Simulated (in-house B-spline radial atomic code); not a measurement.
# Solving the quasi-particle equation for 7s down of neutral bohrium

Configuration [Rn] 5f14 6d5 7s2, highest spin, start Hartree-Fock; correlation leaves out the 14 deepest shells. Computed with an all-electron radial atomic-structure program (B-spline basis): all electrons, scalar-relativistic (spin-free one-electron X2C), finite nucleus, each spin shell either full or empty, empty states to l = 9 with an (l + 1/2)⁻⁴ tail; G0W0 by contour deformation at full frequency.

At the mean-field level ε = -6.954 eV the matrix elements are Σx = -9.545 eV, v_xc = -9.545 eV and Σc(ε) = -1.633 eV, and the slope of the correlation self-energy is dΣc/dω = -0.0526. The quasi-particle energy solves E = ε + Σx − v_xc + Σc(E).

Question: What does the linearised equation give?

Answer: Z = 1/(1 − dΣc/dω) = 1/1.0526 = 0.9500. The first-order shift is Σx − v_xc + Σc(ε) = -9.545 − (-9.545) + (-1.633) = -1.633 eV, so E ≈ ε + Z × shift = -6.954 + 0.9500 × (-1.633) = -8.505 eV.

Question: How does that compare with the full solution and with static screening?

Answer: Solving the equation at full frequency dependence gives E = -8.504 eV, where Σc = -1.550 eV and the weight is 0.948; the linearised value is off by 1 meV. Leaving Z out would give -8.587 eV. Static COHSEX puts -2.879 eV in place of Σc and gives -9.833 eV, 1.33 eV deeper.

Timing: the run behind this took 4 s of wall time on one thread of Arm Neoverse V1. The host was shared with other jobs, which can slow a run.
